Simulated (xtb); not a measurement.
The xtb input:
```
$ xtb mol.xyz --gfn 1 --json

# file mol.xyz
9

C      1.42745564    -0.35252996     0.80410118
Se     0.01857231     0.17766848    -0.43947715
C     -1.49174355    -0.26246801     0.71714532
H      1.32047632    -1.40944573     1.03668694
H      2.38153568    -0.17314924     0.31701118
H      1.35160354     0.24752203     1.70786870
H     -1.46408325    -1.32353763     0.95374167
H     -2.40230747    -0.02556005     0.17451211
H     -1.43295603     0.33343014     1.62492343
```

Task: Estimate the HOMO-LUMO gap that GFN1-xTB (xtb) returns for this input.

Result: 4.60 eV

Task: Estimate the Mulliken partial charges in atom order that GFN1-xTB returns for this input.

Result: C1 -0.09, Se2 0.03, C3 -0.09, H4 0.02, H5 0.03, H6 0.02, H7 0.02, H8 0.03, H9 0.02

Task: What total energy does GFN1-xTB give?

Result: -10.7999 Eh

Task: What is the computed dipole moment (GFN1-xTB)?

Result: 0.52 D
